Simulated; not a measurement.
Reactions of `CCCC(=O)O`.

Calculated with an electronic-structure code (gas phase, PBE0-D4/def2-TZVP geometries, no zero-point term in ΔE). CCSD(T)/CBS is the MP2 limit (def2-TZVPP, def2-QZVPP) plus CCSD(T) − MP2 in def2-TZVPP, frozen cores. This one scheme is used for every species. Functionals use def2-TZVPP. def2 core potentials past Kr. For In, Sn outer-core shells are correlated without core-valence functions, which leaves a few kJ/mol of doubt a bond. Each species was taken in one conformer, which may not be the lowest.

| reaction | PBE-D4 (kJ/mol) | MP2/CBS(def2) (kJ/mol) |
| --- | --- | --- |
| `CCCC(=O)O` + `OB(O)Cl` → `COB(O)Cl` + `CCC(=O)O` | 47 | 57 |
| `CCCC(=O)O` + `[CH3][SnH]([OH])[F]` → `CC[O][SnH]([CH3])[F]` + `CC(=O)O` | 38 | 49 |
| `CCCC(=O)O` + `[NH2][InH][OH]` → `[NH2][In]([OH])[C](=O)O` + `CCC` | -2 | 5 |
| `CCCC(=O)O` + `O[SiH3]` → `CCCO[SiH3]` + `O=CO` | 65 | 76 |
| `CCCC(=O)O` + `C=CCCCCC` → `C=CCCCCCCCC` + `O=CO` | 40 | 41 |
| `CCCC(=O)O` + NH₃ → `CCCC(N)=O` + H₂O | -1 | -4 |
| `CCCC(=O)O` + `B[SiH](N)F` → `B[Si](C)(N)F` + `CCC(=O)O` | -54 | -52 |
| `CCCC(=O)O` + `C[SiH2]F` → `O=C(O)C[SiH2]F` + `CCC` | 7 | 9 |
| `CCCC(=O)O` + H₂ → `CC(=O)O` + `CC` | -62 | -55 |
| `CCCC(=O)O` + `[OH][InH][Cl]` → `CC[O][InH][Cl]` + `CC(=O)O` | 38 | 49 |

(1) Give the CCSD(T)/CBS values in the same order. (Estimate.)

Largest T1 diagnostic: 0.017, for `[NH2][In]([OH])[C](=O)O`.

Results:

(1) The program gave: 52, 43, 7, 71, 42, -1, -51, 8, -59, 44 kJ/mol.

Wall times of runs on species here (2 to 30 atoms): PBE-D4/def2-TZVPP single point (26 runs), 0.1 to 11 s each on 2 to 4 threads, plus one NVIDIA H100 GPU for 5 of the runs; PBE0-D4/def2-TZVP vibrational analysis (18 runs), 0.15 s to 4 min each on 2 to 4 threads, plus one NVIDIA H100 GPU for 2 of the runs. They ran on various AMD EPYC, Arm Neoverse and Intel Xeon processors (where recorded). Some hosts and some GPUs were shared, and the program was a development build.
